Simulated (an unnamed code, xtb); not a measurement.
PBE-D3(BJ) against PBE0-D3(BJ) for [H6NSi2]−, multiplicity 1. Each level is taken at its own relaxed geometries (xtb for GFN2-xTB; the unnamed code for the rest; where no basis is named, def2-TZVPD; DFT functionals carry a dispersion term only where D3 is named).

The structure compared is the lowest at PBE0-D3(BJ) among those that both levels reach and that pass the checks made (modes over 15 cm⁻¹, clear bonding, no singlet with degenerate open orbitals and, where defined, T1 under 0.022 for singlets or 0.03 for open shells and <S²> within 0.1 of the pure value). Its geometry at PBE0-D3(BJ):

```xyz
9

Si     1.5318    -0.2083     0.0822
N      0.0254    -0.2590    -0.5730
Si    -1.5259     0.1485    -0.2147
H      2.5974    -0.7842    -0.8236
H      2.0962     1.1615     0.4254
H      1.7537    -0.9720     1.3783
H     -2.1597    -0.5203     0.9952
H     -2.5022    -0.1835    -1.3211
H     -1.8166     1.6173     0.0513
```
Charge -1, spin multiplicity 1.

| quantity | GFN2-xTB | PBE-D3(BJ) | PBE0-D3(BJ) | PBE-D3(BJ) − PBE0-D3(BJ) |
|---|---|---|---|---|
| lost Si–H, Si–H, Si–H, N–Si; formed Si–Si, N–H, N–H, N–H (bonds: 3 H–N, 3 H–Si, 1 N–Si, 1 Si–Si) (C1) above the [H3Si–N–SiH3]− structure shown (kcal/mol) | - | 65.3 | 69.5 | -4.2 |
| mean N–Si bond (Å) | 1.666 | 1.663 | 1.643 | +0.019 |
| mean Si–H bond (Å) | 1.499 | 1.528 | 1.518 | +0.010 |
| highest mode (cm⁻¹) | 1977 | 2025 | 2090 | -65 |
| harmonic zero-point energy (kcal/mol) | 30.26 | 31.72 | 32.86 | -1.13 |

A dash: that level gave no like point that passes the checks.

Energy differences are electronic, without zero-point terms. The ab initio and DFT runs are restricted. Only some starts were tried; other isomers or loose complexes may lie lower. Modes are matched by rank, not by symmetry. 

PBE0-D3(BJ) is itself an approximate functional, so these are differences between two approximations. Differences are taken before rounding.
Bonds are judged by distance (1.2 times the sum of covalent radii, 1.32 for bridging hydrogen, 1.5 where pieces are held stiffly; atoms across a flat four-ring of two O, N, S or halogen bridges, and doubly bridged s-block atoms, are not joined).
